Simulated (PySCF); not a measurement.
The PySCF input:
```python
from pyscf import gto, scf, mp

mol = gto.Mole()
mol.atom = '''
    C     0.11969841    0.72071728   -0.00763830
    N    -0.08484190   -0.65766184    0.00683957
    H    -0.51938453   -1.00090422    0.85240262
    H    -0.52837018   -1.01721263   -0.82720202
    H     0.46666690    1.15768540    0.90941225
    H     0.45679066    1.13976065   -0.93666007
'''
mol.basis = 'def2-svp'
mol.spin = 1
mol.verbose = 4
mol.build()

mf = scf.UHF(mol)
mf.kernel()

pt = mp.MP2(mf)
pt.kernel()
print('E(MP2) = %.10f' % pt.e_tot)
```

Task: What is the computed SCF-reference Mulliken (on the basis functions themselves) charges in atom order (MP2/def2-SVP in PySCF)?

Result: C1 -0.02, N2 -0.33, H3 0.13, H4 0.13, H5 0.04, H6 0.04

Task: Predict the MP2 correlation energy from MP2/def2-SVP.

Result: -0.3010 Eh

Task: Predict the number of basis functions from MP2/def2-SVP.

Result: 48

Task: What is the computed SCF-reference dipole moment (MP2/def2-SVP)?

Result: 0.96 D

Task: What nuclear repulsion energy does MP2/def2-SVP give?

Result: 37.2573 Eh

Task: Estimate the total energy that MP2/def2-SVP returns for this input.

Result: -94.8240 Eh

These values belong to the state on which the SCF converged, which isn't shown to be the lowest.
